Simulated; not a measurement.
One composition, many first guesses: [HfCl3(OH)]+. Multiplicity 2 throughout.

Atoms are numbered as in this geometry, which each start damages in one way:

```xyz
6

Hf     0.3546     0.0423    -0.0460
Cl     2.2978     0.9115    -0.7600
Cl     0.7760    -0.7429     2.0102
Cl    -0.0644    -1.7801    -1.2879
O     -1.2338     0.9533    -0.0049
H     -2.1302     0.6158     0.0886
```
Charge +1, spin multiplicity 2.

Calculation: PBE0/def2-TZVP with def2 ECPs, unrestricted.

```
                               start  first stationary point                                         final structure  point group  ΔE (kcal/mol)
-  ---------------------------------  ----------------------  ------------------------------------------------------  -----------  -------------
A  positions of Cl3 and O5 exchanged                 minimum  lost O–H; formed Cl–H (bonds: 1 Cl–H, 3 Cl–Hf, 1 Hf–O)           Cs           38.0
B     bond Hf1-O5 stretched by 0.9 A                 minimum                                              same bonds           Cs            0.0
C     all coordinates scaled by 1.25                 minimum                                              same bonds           Cs            0.0
```

ΔE is the electronic energy of the final structure above the lowest one found. Bonds are judged by distance (1.2 times the sum of covalent radii, 1.32 for bridging hydrogen, 1.5 where pieces are held stiffly; atoms across a flat four-ring of two O, N, S or halogen bridges, and doubly bridged s-block atoms, are not joined). A few starts can't show that the lowest structure is among them.
Spin–orbit coupling is left out, which matters for heavy atoms. The multiplicity was held at 2; other spin states were not compared, and one may lie lower.
